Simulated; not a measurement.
All-electron atom: Si III in [He] 2s2 2p5.75 3s2 3p0.25 (fractional occupations, a model configuration).

Calculated with a radial shooting solver on a logarithmic mesh with Libxc functionals: scalar-relativistic Kohn-Sham, LDA (Slater exchange, Perdew-Wang correlation), spin-unpolarised, spherical densities, finite nucleus; Fermi nuclear charge, rms radius 3.1224 fm.

Energy parts (Ry):
| part | energy |
|---|---|
| total | -574.07381 |
| kinetic | 575.03098 |
| electron-nucleus | -1351.14342 |
| Hartree | 239.76420 |
| exchange-correlation | -37.72558 |

Orbitals (lengths in bohr, moments of r in powers of bohr):
orbital  occ.  eigenvalue (Ry)     <r>
1s          2        -132.8813  0.1116
2s          2        -12.13207  0.5659
2p       5.75         -8.98382  0.5311
3s          2         -2.18357   1.909
3p       0.25         -1.58122   2.163

The highest occupied level is 3p at -21.514 eV. The density falls to 0.001 e/bohr^3 at r = 3.47 bohr. The electron density at the nucleus is 1901 e/bohr^3 (large components only).

Cost: the run behind this took 0.05 s (wall time) on one thread (processor not recorded).
